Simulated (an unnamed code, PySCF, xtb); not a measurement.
Energy difference R1 → P1, each structure at its B3LYP-D3(BJ)/def2-TZVP stationary point, reached from a drawn start; harmonic modes at that level show minima.
R1, H8O2Sn2 (SMILES O.[SnH3][O][SnH3]) (charge 0, multiplicity 1):
```xyz
12

O      0.211     0.180    -0.150
Sn    -1.562    -0.228     0.660
H     -1.525    -1.837     1.220
H     -2.720     0.078    -0.552
H     -1.708     0.886     1.963
Sn     1.749     1.180     0.588
H      1.264     2.814     0.753
H      2.980     0.972    -0.576
H      2.144     0.487     2.103
O     -0.344    -1.870    -1.863
H      0.117    -1.130    -1.421
H     -0.606    -1.534    -2.725
```
P1, H8O2Sn2 (SMILES [OH][SnH3].[OH][SnH3]) (charge 0, multiplicity 1):
| atom | x (Å) | y (Å) | z (Å) |
|---|---|---|---|
| Sn | -1.7429 | -0.4617 | 0.9691 |
| H | -2.8520 | -1.6102 | 1.6159 |
| H | -1.8709 | -0.3840 | -0.7257 |
| H | -1.8760 | 1.0252 | 1.7879 |
| O | 0.0481 | -1.2843 | 1.3631 |
| H | 0.0270 | -1.9192 | 2.0849 |
| Sn | 1.5068 | 0.8556 | -1.6547 |
| H | 1.1968 | 2.3815 | -2.3502 |
| H | 0.6894 | -0.4060 | -2.4748 |
| H | 3.1798 | 0.5239 | -1.5054 |
| O | 0.7376 | 1.0237 | 0.1676 |
| H | 0.9563 | 0.2556 | 0.7223 |

```json
[
 {"level": "GFN1-xTB", "reaction energy (meV)": "103.8"},
 {"level": "GFN2-xTB", "reaction energy (meV)": "-81.3"},
 {"level": "HF/def2-SVPD", "reaction energy (meV)": "144.1"},
 {"level": "HF/def2-TZVPPD", "reaction energy (meV)": "107.5"},
 {"level": "HF/def2-QZVPPD", "reaction energy (meV)": "115.3"},
 {"level": "PBE-D3(BJ)/def2-TZVPPD", "reaction energy (meV)": "67.6"},
 {"level": "BLYP-D3(BJ)/def2-TZVPPD", "reaction energy (meV)": "73.2"},
 {"level": "BLYP-D4/def2-TZVPPD", "reaction energy (meV)": "68.6"},
 {"level": "revPBE/def2-TZVPPD", "reaction energy (meV)": "83.2"},
 {"level": "revPBE-D3(BJ)/def2-TZVPPD", "reaction energy (meV)": "68.2"},
 {"level": "revPBE-D4/def2-TZVPPD", "reaction energy (meV)": "58.8"},
 {"level": "r2SCAN/def2-TZVPPD", "reaction energy (meV)": "74.8"},
 {"level": "r2SCAN-D3(BJ)/def2-TZVPPD", "reaction energy (meV)": "75.7"},
 {"level": "r2SCAN-D4/def2-TZVPPD", "reaction energy (meV)": "75.0"},
 {"level": "B3LYP-D3(BJ)/def2-TZVPPD", "reaction energy (meV)": "82.1"},
 {"level": "B3LYP-D4/def2-TZVPPD", "reaction energy (meV)": "80.1"},
 {"level": "PBE0/def2-TZVPPD", "reaction energy (meV)": "81.3"},
 {"level": "PBE0-D4/def2-TZVPPD", "reaction energy (meV)": "81.1"},
 {"level": "BHLYP/def2-TZVPPD", "reaction energy (meV)": "87.3"},
 {"level": "BHLYP-D3(BJ)/def2-TZVPPD", "reaction energy (meV)": "99.9"},
 {"level": "BHLYP-D4/def2-TZVPPD", "reaction energy (meV)": "99.9"},
 {"level": "M06-2X/def2-TZVPPD", "reaction energy (meV)": "65.0"},
 {"level": "CAM-B3LYP/def2-TZVPPD", "reaction energy (meV)": "75.8"},
 {"level": "CAM-B3LYP-D3(BJ)/def2-TZVPPD", "reaction energy (meV)": "80.3"},
 {"level": "CAM-B3LYP-D4/def2-TZVPPD", "reaction energy (meV)": "76.3"},
 {"level": "wB97X-V/def2-TZVPPD", "reaction energy (meV)": "75.2"},
 {"level": "wB97M-V/def2-TZVPPD", "reaction energy (meV)": "68.9"},
 {"level": "B2PLYP/def2-TZVPPD", "reaction energy (meV)": "97.1"},
 {"level": "B2PLYP-D3(BJ)/def2-TZVPPD", "reaction energy (meV)": "103.6"},
 {"level": "B2PLYP-D4/def2-TZVPPD", "reaction energy (meV)": "95.9"},
 {"level": "MP2/def2-SVPD", "reaction energy (meV)": "145.2"},
 {"level": "MP2/def2-TZVPPD", "reaction energy (meV)": "108.6"},
 {"level": "MP2/def2-QZVPPD", "reaction energy (meV)": "105.4"},
 {"level": "SCS-MP2/def2-SVPD", "reaction energy (meV)": "138.9"},
 {"level": "SCS-MP2/def2-TZVPPD", "reaction energy (meV)": "100.8"},
 {"level": "CCSD/def2-SVPD", "reaction energy (meV)": "128.3"},
 {"level": "CCSD/def2-TZVPPD", "reaction energy (meV)": "87.4"},
 {"level": "CCSD(T)/def2-SVPD", "reaction energy (meV)": "132.0"},
 {"level": "CCSD(T)/def2-TZVPPD", "reaction energy (meV)": "90.8"},
 {"level": "MP2/CBS(def2-TZVPPD, def2-QZVPPD) + ΔCCSD(T)/def2-TZVPPD", "reaction energy (meV)": "79.7"}
]
```

P less R. No zero-point or thermal terms; no spin–orbit coupling. One arrangement of each flexible species, with no search for the lowest. No counterpoise correction.

Cores are frozen in the correlated methods. In cc and def2 sets filled d and f shells under p-block atoms count as core. CBS(a, b) extrapolates the correlation energy as X⁻³ and adds the Hartree–Fock energy of set b.

Run with the unnamed code with Gaussian orbitals; PySCF for M06-2X and the D3/D4 terms; xtb for the GFN methods. No computed number here is a measurement. Elements past Kr take the def2 small-core potentials, without spin–orbit coupling.
